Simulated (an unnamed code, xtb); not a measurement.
C5H3F2P: which of two isomers lies lower

Structure X is `FC1=CP=C(F)C=C1`, a singlet and structure Y is `FC1=CC(F)=PC=C1`, a singlet. Both are isolated molecules in the gas phase, relaxed with PBE-D3(BJ)/def2-SVP.

Energies in hartree; the thermal terms are from GFN2-xTB frequencies at re-optimised GFN2-xTB minima (ideal gas, soft modes damped towards free rotors, one conformer each, 298.15 K, 1 atm) and include the zero-point energy:

```
                              X           Y
E, CCSD(T)/def2-SVP  −731.453070  −731.453211
    E, MP2/def2-SVP  −731.372938  −731.372946
  E, MP2/def2-TZVPP  −732.247544  −732.247105
  zero-point energy     0.065600     0.065588
       H(298 K) − E     0.073320     0.073301
       G(298 K) − E     0.034212     0.034197
```

Correct the CCSD(T) difference for the basis set by the MP2 change, then work out ΔE, ΔE₀, ΔH and ΔG for X → Y in kcal/mol (1 Eh = 627.51 kcal/mol) and the equilibrium ratio [Y]/[X].

1. Differences Y − X: CCSD(T) −0.000141, MP2 in the small set −0.000008, MP2 in the large set +0.000439 Eh.
2. ΔE = −0.000141 + (+0.000439 − (−0.000008)) = +0.000306 Eh = +0.19 kcal/mol.
3. ΔE₀ = ΔE + ΔZPE = +0.000306 + (−0.000012) Eh = +0.18 kcal/mol.
4. ΔH = ΔE + (−0.000019) Eh = +0.18 kcal/mol.
5. ΔG = ΔE + (−0.000015) Eh = +0.18 kcal/mol, so ΔS = (ΔH − ΔG)/T = 0.0 J/(mol K).
6. kT = 0.9442 mEh, so K = [Y]/[X] = exp(−ΔG/kT) = exp(−0.31) ≈ 0.73.

The two are too close for this level to say which is favoured. An error of 1 kcal/mol in ΔG would change K by a factor of 5.4. Mirror images and further conformers aren't counted.

As drawn, both hold the same kinds of bond in the same numbers.

Other levels gave ΔE = +0.8 (GFN2-xTB); −0.6 (HF/STO-3G, GFN2-xTB geometries); −0.3 (r2SCAN-D4/def2-SVP, GFN2-xTB geometries); −0.3 (PBE-D3(BJ)/def2-SVP); −0.2 (HF/def2-SVP); 0.0 (MP2/def2-SVP); −0.1 (CCSD(T)/def2-SVP) kcal/mol. The correlated steps freeze 12 core orbitals. Programs: unnamed code, xtb 6.7.1.

Wall times with 11 atoms in the input: unnamed code (10 runs), 0.26 to 17 s each. They ran on 2 threads of Intel Xeon 6975P-C (Granite Rapids). Each time covers all that its run computed. The hosts were shared, and the unnamed code was a development build.
